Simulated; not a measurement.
Reaction (redistribution): `C[O][GaH][SH]` + `[NH2][In]([Cl])[O][SiH3]` → `C[O][Ga]([SH])[O][SiH3]` + `[NH2][InH][Cl]`

Isolated molecules relaxed with PBE0-D4/def2-TZVP; ΔE leaves out vibrations. CCSD(T)/CBS adds triple-zeta CCSD(T) − MP2 to the extrapolated MP2 energy (def2 sets, frozen cores). Functionals use def2-TZVPP. B3LYP here is the variant with VWN-RPA as its local correlation; programs differ in this. def2 core potentials past Kr. For Ga, In outer-core shells are correlated without core-valence functions, which leaves a few kJ/mol of doubt a bond. Scalar relativity is left out up to krypton. One conformer a species, not always the lowest.

**Question.** Is it downhill or uphill in electronic energy at CCSD(T)/CBS, and by how much? (Estimate.)

**Answer.** The program gave: Downhill: ΔE = -27.7 kJ/mol.

**Question.** What do these levels give: PBE-D4, B3LYP-D4, B2PLYP, PBE, PBE0, HF/def2-TZVPP, MP2/def2-TZVPP, CCSD(T)/def2-TZVPP, HF/def2-QZVPP, SCS-MP2/def2-QZVPP, HF/CBS(def2), MP2/CBS(def2)? (An estimate is asked.)

**Answer.** The calculation gave: PBE-D4 -28.1, B3LYP-D4 -34.0, B2PLYP -31.9, PBE -26.2, PBE0 -32.4, HF/def2-TZVPP -41.7, MP2/def2-TZVPP -34.2, CCSD(T)/def2-TZVPP -35.1, HF/def2-QZVPP -40.9, SCS-MP2/def2-QZVPP -30.3, HF/CBS(def2) -40.8, MP2/CBS(def2) -26.8 kJ/mol.

Largest T1 diagnostic among the species: 0.014.

From PBE to PBE0 (25 % exact exchange), in def2-TZVPP and without D4, ΔE moves by −6.2 kJ/mol. In def2-TZVPP, CCSD(T) changes the Hartree–Fock value by +6.7 kJ/mol (the triples alone add +2.4 kJ/mol) and MP2 changes it by +7.5 kJ/mol.

Wall-clock times of runs on species here (6 to 13 atoms): PBE-D4/def2-TZVPP single point (4 runs), 2.3 to 4.2 s each on 2 to 4 threads, plus one NVIDIA H100 GPU for one of the runs; PBE0-D4/def2-TZVP vibrational analysis (3 runs), 2.1 to 3.5 min each on 2 to 4 threads. They ran on AMD EPYC 7R13 or Arm Neoverse V1 (where recorded). Some hosts and some GPUs were shared with other jobs. The program was a development build.
